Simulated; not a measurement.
H, configuration 1s1.

All-electron calculation, non-relativistic Kohn-Sham, PW91, spin-polarised, spherical densities, point nucleus; open shells are filled with parallel spins first. Program: a radial shooting solver on a logarithmic mesh with Libxc functionals.

Energy parts (hartree):
total: -0.50156
kinetic: 0.49636
electron-nucleus: -0.99569
Hartree: 0.30728
exchange-correlation: -0.30950

Orbitals (lengths in bohr, moments of r in powers of bohr; <r^-3> diverges for s and p1/2):
orbital  occ.  eigenvalue (hartree)  <r^2>  <r^-3>
1s up       1              -0.28124  3.234       -

The highest occupied level is 1s up at -7.653 eV. The density falls to 0.001 e/bohr^3 at r = 2.91 bohr. For comparison, the ionisation energy in NIST's Atomic Spectra Database is 13.598 eV (theoretical). In exact Kohn-Sham theory the highest level is minus the ionisation energy, but local and semilocal functionals leave it too shallow, through self-interaction and a potential that decays too fast; potentials with the right tail come closer. The electron density at the nucleus is 0.3308 e/bohr^3. Spin moment in Bohr magnetons: 1.

The run behind this took 0.04 s of wall time on one thread (processor not recorded).
